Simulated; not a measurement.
Results of a calculation; reference values are marked as such.
Initial-state core-level shifts of neutral hassium when its valence configuration changes from [Rn] 5f14 6d6 7s2. Level of theory: Dirac Kohn-Sham, PBE, spin-unpolarised, spherical densities, finite nucleus; open shells fill j = l - 1/2 first; Fermi nuclear charge, rms radius 5.97 fm (estimated from 0.836 A^(1/3) + 0.57 fm) (a radial shooting solver on a logarithmic mesh with Libxc functionals). Shifts are changes of the shell-averaged eigenvalues in eV (positive: less bound); the change of the density at the nucleus, which sets a Mossbauer isomer shift, is in e/bohr^3, on a base of 2.46e+07.

valence                    3s       3d       5p       5d  density at nucleus
5f13 6d6 7s2 7p1      -11.088  -11.080  -10.153   -9.663               +1001
5f13 6d7 7s2           -8.353   -8.338   -7.431   -6.936                +694
5f14 6d6 7s1.5 7p0.5   -0.630   -0.629   -0.632   -0.630                -395
5f14 6d6 7s1 7p1       -1.231   -1.230   -1.235   -1.231                -805
5f14 6d5 7s2 7p1       -2.568   -2.574   -2.562   -2.569                +284
5f13 6d8 7p1           -8.262   -8.238   -7.355   -6.847               -1223
5f12 6d6 7s2 7p2      -22.749  -22.733  -20.701  -19.677               +2102
5f13 6d5 7s2 7p2      -13.882  -13.883  -12.925  -12.439               +1352
5f11 6d7 7s2 7p2      -31.835  -31.801  -28.541  -26.942               +2864

Cost: 10 timed runs behind this took 0.25 to 0.29 s of wall time each (median 0.28 s), on one thread (processor not recorded).
